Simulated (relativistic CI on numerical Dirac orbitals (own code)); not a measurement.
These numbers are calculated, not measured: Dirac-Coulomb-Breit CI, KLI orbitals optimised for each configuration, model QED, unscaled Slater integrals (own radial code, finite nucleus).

The strongest absorption lines from the ground level of an ion, among the configurations computed and to levels below about 9070 eV (vacuum wavelength in Å, gf): 1.4131 (0.23), 1.9170 (1.3), 1.9675 (0.14), 2.0302 (4.3), 2.1631 (4.3), 2.5005 (0.12), 2.5220 (0.71), 2.7698 (0.27).

Question: Which ion is it?
A. Ts89+
B. Lr75+
C. Ds82+
D. Cm68+

Answer: C. Ds82+ has 28 electrons and the ground level 3p6 3d10 1S_0; the strongest line goes to 3p6 3d9 4f 1P°_1. The pattern of lines fixes the number of electrons, and along that sequence the line energies rise steadily with the charge (about as its square where n changes within one kind of shell, about linearly where n is kept but much faster in heavy ions where fine structure, which grows about as Z⁴, sets the gap, and irregularly where shells cross), which fixes Z. Configurations outside the model, such as inner-shell arrays, can give stronger lines. At this charge energies of transitions that change n are usually good to better than 1 %, and those within a shell (Δn = 0) to a few per cent.

LS names give the leading component of a level, which can be under half, so a name can repeat, a term be missing and a line seem to break the LS rules.

Cost: the run behind this needed 1.6 s (wall time) on one thread (processor not recorded).
